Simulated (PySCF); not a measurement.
Computed spectra and the visible range. Vertical TDDFT excitations of isolated species (PySCF; the level stands beside each; core orbitals frozen in the response), one conformer each, no solvent. Ions are computed without counter-ions or solvent.

1. `C=C=C=CCOC`
2. `FC(F)(F)SC1=CC1`
3. `CC(F)F`
4. `CC(=C=S)C(F)(F)F`
5. `C#CC[Si+](C)C`
6. `n1nc(ncc1)C(C)(C)C`

Q: For which of them does the calculation put a singlet between 380 and 750 nm?

A: 4, 5 and 6.

1. (B3LYP/def2-SVPD on a GFN2-xTB geometry) 301 nm (f 0.001); 254 nm (f 0.111); 232 nm (f 0.403); 218 nm (f 0.004); 195 nm (f 0.009).
2. (PBE0/def2-SVPD on a GFN2-xTB geometry) 251 nm (f 0.000); 212 nm (f 0.178); 194 nm (f 0.004); 183 nm (f 0.001); 179 nm (f 0.006).
3. (PBE0/def2-SVPD on a GFN2-xTB geometry) 134 nm (f 0.015); 123 nm (f 0.107); 119 nm (f 0.001); 116 nm (f 0.011); 115 nm (f 0.024).
4. (wB97X-D/def2-SVPD on a GFN2-xTB geometry) 520 nm (f 0.000); 224 nm (f 0.023); 210 nm (f 0.000); 190 nm (f 0.021); 176 nm (f 1.093). S1 lies in the visible range (380 to 750 nm), at 520 nm, dark in the vertical dipole picture (f under 0.0005); light of that wavelength is green, and its complementary colour is purple; a Tamm–Dancoff triplet lies at 597 nm, without intensity as long as spin–orbit coupling is left out.
5. (B3LYP/def2-SVPD on a PBE0-D3(BJ)/def2-SVP geometry) 409 nm (f 0.001); 385 nm (f 0.009); 223 nm (f 0.000); 216 nm (f 0.026); 214 nm (f 0.001). 2 computed singlets (S1 to S2) lie in the visible range (380 to 750 nm), the largest f among them at 385 nm, f = 0.0091; light of that wavelength is violet, and its complementary colour is yellow-green.
6. (CAM-B3LYP/def2-SVPD on a PBE0-D3(BJ)/def2-SVP geometry) 396 nm (f 0.004); 303 nm (f 0.000); 224 nm (f 0.015); 223 nm (f 0.072); 212 nm (f 0.000). S1 lies in the visible range (380 to 750 nm), at 396 nm, f = 0.0042; light of that wavelength is violet, and its complementary colour is yellow-green; a Tamm–Dancoff triplet lies at 515 nm, without intensity as long as spin–orbit coupling is left out.

Without π bonds the low states may be Rydberg-like; a valence basis with one diffuse set may place them up to an eV too high.

Wall time of the runs: TDDFT PBE0/def2-SVPD (2 runs, 8 to 11 atoms), 6.4 to 27 s each; TDDFT B3LYP/def2-SVPD (2 runs, 15 atoms), 28 to 48 s each; TDDFT wB97X-D/def2-SVPD (11 atoms), 40 s; TDDFT CAM-B3LYP/def2-SVPD (21 atoms), 5.8 min. They ran on one thread of various Arm Neoverse and Intel Xeon processors (where recorded). This isn't a like-for-like benchmark. Some hosts were shared, so the times are rough.
